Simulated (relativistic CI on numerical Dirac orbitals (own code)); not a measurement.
Radial Dirac CI calculation of Lv¹⁰⁶⁺.

Command:

```sh
python run_levels.py task.json out
```

Input:

```
atom Lv  Z=116  charge=106  electrons=10
nucleus A=293  rms_radius_fm=6.1226
hamiltonian dirac-coulomb  breit=on  qed=on  c_scale=1
orbitals kli  potential=per-configuration
slater_scale 1
correlation none
mixing on
grid step=0.0125 r_max=2
scf mixing=1.8 start=green max_iterations=73 tolerance=2e-08 node_fill=0.05
configurations
  [He] 2s2 2p6
  [He] 2s2 2p5 3s
  [He] 2s2 2p5 3p
end
```

Output:

```
SCF 1: [He] 2s2 2p6
 iter      energy (Ha)   residual   last orbital (Ha)
    1    -32339.928321   5.52e+00  -1742.48032
    2    -32345.363058   4.89e+00  -1394.37836
    3    -32370.291748   8.14e-02  -1550.12969
    4    -32370.319351   2.66e-03  -1549.24389
    5    -32370.319634   2.55e-04  -1549.15970
    6    -32370.319634   4.76e-07  -1549.16908
    7    -32370.319634   1.67e-07  -1549.16910
    8    -32370.319634   1.33e-10  -1549.16910
SCF 2: [He] 2s2 2p5 3s
 iter      energy (Ha)   residual   last orbital (Ha)
    1    -31467.555108   5.32e+00   -938.16831
    2    -31473.303625   4.71e+00   -765.56009
    3    -31494.002722   6.95e-02   -840.57821
    4    -31494.024983   2.28e-03   -840.71074
    5    -31494.025267   1.78e-04   -840.68468
    6    -31494.025281   2.11e-07   -840.68595
    7    -31494.025281   9.21e-08   -840.68595
    8    -31494.025281   1.14e-10   -840.68595
SCF 3: [He] 2s2 2p5 3p
 iter      energy (Ha)   residual   last orbital (Ha)
    1    -31362.013579   5.35e+00   -773.99128
    2    -31367.534186   4.75e+00   -623.10826
    3    -31388.961204   7.11e-02   -687.90232
    4    -31388.980604   2.45e-03   -688.15645
    5    -31388.980813   1.66e-04   -688.13454
    6    -31388.980830   2.43e-07   -688.13545
    7    -31388.980830   1.03e-07   -688.13545
    8    -31388.980830   2.27e-10   -688.13545
orbital energies (Ha): 1s -8251.1027  2s -2077.6253  2p1/2 -2051.9070  2p3/2 -1549.1691
configuration averages (Ha): Dirac-Coulomb, Breit, QED
  2p6                         -32370.319634   64.450924   59.277309
  2p5 3s                      -31494.025281   60.042266   59.203136
  2p5 3p                      -31388.980830   60.083448   58.373973
levels: no., configuration, term, J, E (cm-1), weight
   1 2p6                    1S   0                0.0  1.00
   2 2p5 3s                 3P*  2        154988061.3  1.00
   3 2p5 3s                 1P*  1        155138647.8  0.67
   4 2p5 3p                 3D   2        157220316.0  0.50
   5 2p5 3p                 3P   1        157249622.3  0.50
   6 2p5 3p                 3D   3        188106934.3  1.00
   7 2p5 3p                 1P   1        188133273.7  0.56
   8 2p5 3p                 3P   2        188331698.0  0.67
   9 2p5 3p                 1S   0        189270540.2  0.66
  10 2p5 3s                 3P*  1        263984249.0  0.67
  11 2p5 3s                 3P*  0        263995710.6  1.00
  12 2p5 3p                 3D   1        265976441.3  0.74
  13 2p5 3p                 3P   0        267167700.5  0.66
  14 2p5 3p                 3D   2        297194929.8  0.50
lowest total energy -32246.676017 Ha
end: converged
```

Against the reference input this run has: SCF mixing 1.8. The reference run ends at -32246.676017 Ha with Breit and QED terms. The iteration limit was 73 against 150. The change (SCF mixing 1.8) leaves the energy and the levels as they were.

Run time about 0.068 s of CPU on one thread of Neoverse-V1 (shared host).
